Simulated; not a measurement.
Po I, configuration [Hg] 6p4.

Calculated with a radial shooting solver on a logarithmic mesh with Libxc functionals: scalar-relativistic Kohn-Sham, PBE, spin-polarised, spherical densities, finite nucleus; open shells are filled with parallel spins first (spin-orbit coupling, left out, can overturn this in heavy ions); Fermi nuclear charge, rms radius 5.5628 fm.

Energy parts (hartree):
| part | energy |
|---|---|
| total | -22185.4639 |
| kinetic | 25234.3246 |
| electron-nucleus | -55505.5452 |
| Hartree | 8488.4825 |
| exchange-correlation | -402.7257 |

Orbitals (lengths in bohr, moments of r in powers of bohr; <r^-3> diverges for s and p1/2; r(max) is where P^2 peaks):
| orbital | occ. | eigenvalue (hartree) | <r^4> | <r^-3> | r(max) | <r^2> |
|---|---|---|---|---|---|---|
| 1s up | 1 | -3425.422 | 3.136e-07 | - | 0.009481 | 0.0003356 |
| 1s down | 1 | -3425.421 | 3.136e-07 | - | 0.009481 | 0.0003356 |
| 2s up | 1 | -618.2859 | 0.00004479 | - | 0.05526 | 0.005075 |
| 2s down | 1 | -618.2855 | 0.00004479 | - | 0.05526 | 0.005075 |
| 2p up | 3 | -527.6294 | 0.00003776 | 32570 | 0.04622 | 0.004359 |
| 2p down | 3 | -527.6287 | 0.00003776 | 32570 | 0.04622 | 0.004359 |
| 3s up | 1 | -150.0616 | 0.001599 | - | 0.1559 | 0.03258 |
| 3s down | 1 | -150.0609 | 0.001599 | - | 0.1559 | 0.03258 |
| 3p up | 3 | -124.2372 | 0.001805 | 7625 | 0.1565 | 0.03395 |
| 3p down | 3 | -124.2365 | 0.001805 | 7625 | 0.1565 | 0.03395 |
| 3d up | 5 | -98.64085 | 0.001386 | 911.3 | 0.1275 | 0.02815 |
| 3d down | 5 | -98.64021 | 0.001386 | 911.3 | 0.1275 | 0.02815 |
| 4s up | 1 | -34.89574 | 0.03433 | - | 0.3496 | 0.1545 |
| 4s down | 1 | -34.89470 | 0.03433 | - | 0.3496 | 0.1545 |
| 4p up | 3 | -26.43195 | 0.04633 | 1901 | 0.3697 | 0.1775 |
| 4p down | 3 | -26.43083 | 0.04632 | 1901 | 0.3697 | 0.1775 |
| 4d up | 5 | -16.86353 | 0.06127 | 202.3 | 0.3748 | 0.1979 |
| 4d down | 5 | -16.86227 | 0.06126 | 202.3 | 0.3748 | 0.1979 |
| 4f up | 7 | -6.36038 | 0.09147 | 42.12 | 0.3346 | 0.2190 |
| 4f down | 7 | -6.35895 | 0.09143 | 42.12 | 0.3346 | 0.2190 |
| 5s up | 1 | -6.30964 | 0.7684 | - | 0.7532 | 0.7335 |
| 5s down | 1 | -6.30660 | 0.7680 | - | 0.7532 | 0.7335 |
| 5p up | 3 | -3.90076 | 1.342 | 374.6 | 0.8394 | 0.9550 |
| 5p down | 3 | -3.89783 | 1.337 | 374.7 | 0.8396 | 0.9540 |
| 5d up | 5 | -1.22174 | 4.256 | 27.36 | 0.9976 | 1.600 |
| 5d down | 5 | -1.21412 | 4.122 | 27.58 | 0.9970 | 1.581 |
| 6s up | 1 | -0.63600 | 35.35 | - | 1.796 | 4.807 |
| 6s down | 1 | -0.59767 | 34.75 | - | 1.779 | 4.745 |
| 6p up | 3 | -0.22449 | 136.5 | 32.47 | 2.307 | 9.015 |
| 6p down | 1 | -0.18083 | 157.5 | 32.10 | 2.296 | 9.477 |

The highest occupied level is 6p down at -4.921 eV. For comparison, the ionisation energy in NIST's Atomic Spectra Database is 8.418 eV (measured). In exact Kohn-Sham theory the highest level is minus the ionisation energy, but local and semilocal functionals leave it too shallow, through self-interaction and a potential that decays too fast; potentials with the right tail come closer. The electron density at the nucleus is 3.488e+06 e/bohr^3 (large components only).

Cost: the calculation behind this needed 3.6 s on one thread (processor not recorded).
